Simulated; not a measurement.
Basis sets compared for Os(C5H4Me)(CO)2Ph (C14H12O2Os). Total charge 0; singlet. Geometry PBE-D4/def2-SVP. The program on 2 threads of AMD EPYC 7R13 on a shared host and a share (18 GiB) of an NVIDIA H100 80GB HBM3; times are rough, and most runs start from earlier orbitals.

Cartesian coordinates in Å:
```
C 0.0723 -1.1798 -2.4464
C 1.1223 -1.8710 -3.2653
C -1.1319 -1.7607 -1.9285
C -1.9115 -0.7194 -1.2902
C -1.1849 0.5045 -1.4213
C 0.0406 0.2348 -2.1139
C 1.9123 -1.2460 0.1687
C -0.3509 -2.1992 1.2066
C 0.0810 0.5889 1.3149
C 1.0817 1.5874 1.3281
C 0.9930 2.7013 2.1803
C -0.0995 2.8463 3.0483
C -1.0999 1.8624 3.0548
C -1.0077 0.7490 2.2024
O 3.0633 -1.4178 0.2756
O -0.6695 -2.9925 2.0028
Os 0.0871 -0.9533 -0.1249
H 2.1310 -1.4608 -3.0632
H 0.9171 -1.7365 -4.3485
H 1.1444 -2.9575 -3.0575
H -1.4219 -2.8144 -2.0251
H -2.8926 -0.8402 -0.8165
H -1.4882 1.4757 -1.0118
H 0.8028 0.9743 -2.3871
H 1.9548 1.5011 0.6623
H 1.7921 3.4598 2.1662
H -0.1679 3.7165 3.7189
H -1.9620 1.9554 3.7342
H -1.8071 -0.0085 2.2360
```

In the def2 sets Os takes a core potential; there is no spin–orbit coupling. Single mean-field runs in def2-TZVP are fitted with def2-universal-jkfit. The restricted singlet is unstable towards broken spin symmetry in Hartree–Fock (as tested in another run); at PBE-D4/def2-SVP, PBE-D4/def2-TZVP, PBE0-D4/def2-SVP, PBE0-D4/def2-TZVP this wasn't settled. No other spin state of charge 0 was run.

Binding counts from free atoms (C triplet, O triplet, Os quintet, H doublet) in the same basis, without a counterpoise term.

| level | functions | energy (Eh) | HOMO (eV) | LUMO (eV) | binding per atom (eV) | wall time |
| --- | --- | --- | --- | --- | --- | --- |
| PBE-D4/def2-SVP | 316 | -780.7053 | -5.24 | -1.67 | 5.43 | 15 s |
| PBE0-D4/def2-SVP | 316 | -780.6717 | -6.24 | -0.77 | 5.28 | 14 s |

Task: Estimate the rows for PBE-D4/def2-TZVP (with forces), PBE0-D4/def2-TZVP.

Result: 
```csv
level,functions,energy (Eh),HOMO (eV),LUMO (eV),binding per atom (eV),wall time
PBE-D4/def2-TZVP (with forces),608,-781.4741,-5.31,-1.77,5.37,14 s
PBE0-D4/def2-TZVP,608,-781.4367,-6.25,-0.82,5.22,15 s
```
